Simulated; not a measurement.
Values are calculated unless marked as measured or tabulated.
Species: Mc I. Configuration: [Rn] 5f14 6d10 7s2 7p3 (a chosen configuration; the ground configuration is not known).

Code: a radial shooting solver on a logarithmic mesh with Libxc functionals. Model: scalar-relativistic Kohn-Sham, PBEsol, spin-polarised, spherical densities, finite nucleus; open shells are filled with parallel spins first; Fermi nuclear charge, rms radius 6.1 fm (estimated from 0.836 A^(1/3) + 0.57 fm); hard spherical wall at 2.5 bohr.

Energy parts (hartree):
| part | energy |
|---|---|
| total | -50405.9340 |
| kinetic | 68444.6145 |
| electron-nucleus | -136069.3807 |
| Hartree | 17929.5985 |
| exchange-correlation | -710.7663 |

Orbitals (lengths in bohr, moments of r in powers of bohr):
orbital  occ.  eigenvalue (hartree)      <r^4>   <1/r>
1s up       1             -7597.565  5.222e-08   201.2
1s down     1             -7597.558  5.222e-08   201.2
2s up       1             -1566.761  6.227e-06   47.46
2s down     1             -1566.757  6.227e-06   47.46
2p up       3             -1152.773  8.052e-06   32.56
2p down     3             -1152.768  8.052e-06   32.56
3s up       1             -421.6649  0.0002236   16.76
3s down     1             -421.6607  0.0002236   16.76
3p up       3             -311.6739  0.0003487   12.76
3p down     3             -311.6696  0.0003487   12.76
3d up       5             -248.6340  0.0002847   11.41
3d down     5             -248.6299  0.0002847   11.41
4s up       1             -121.0877   0.004156   7.302
4s down     1             -121.0820   0.004156   7.302
4p up       3             -85.55247   0.007028   5.819
4p down     3             -85.54663   0.007028   5.819
4d up       5             -61.61025   0.008579   5.187
4d down     5             -61.60411   0.008578   5.187
4f up       7             -39.88551   0.007662   4.816
4f down     7             -39.87965   0.007660   4.817
5s up       1             -31.25490    0.05885   3.470
5s down     1             -31.24412    0.05885   3.469
5p up       3             -19.34637     0.1112   2.794
5p down     3             -19.33616     0.1111   2.794
5d up       5             -10.54802     0.1888   2.387
5d down     5             -10.53571     0.1885   2.388
5f up       7              -2.58538     0.4284   1.954
5f down     7              -2.56899     0.4265   1.956
6s up       1              -5.04738     0.9973   1.586
6s down     1              -5.02182     0.9964   1.585
6p up       3              -1.82668      2.460   1.201
6p down     3              -1.80068      2.428   1.203
6d up       5               0.49991      5.088  0.9311
6d down     5               0.54176      4.965  0.9383
6f up       0               2.53135      8.211  0.7954
6f down     0               2.60323      8.056  0.8032
7s up       1               0.89974      8.399  0.8398
7s down     1               0.97876      8.276  0.8476
7p up       3               2.34794      9.781  0.8634
7p down     0               2.44597      9.733  0.8648
7d up       0               4.21771      9.637  0.9404
7d down     0               4.30581      9.713  0.9342

The highest occupied level is 7p up at 63.891 eV. The pressure on the wall is 7340 GPa. The electron density at the nucleus is 5.376e+07 e/bohr^3 (large components only). The density falls to 0.001 e/bohr^3 at r = 2.46 bohr. Summed over all electrons, <r^2> = 58.29 bohr^2, which gives a Langevin (diamagnetic) susceptibility term of -46.2 x 10^-6 cm^3/mol.

Timing: the calculation behind this took 0.66 s (wall time) on one thread (processor not recorded).
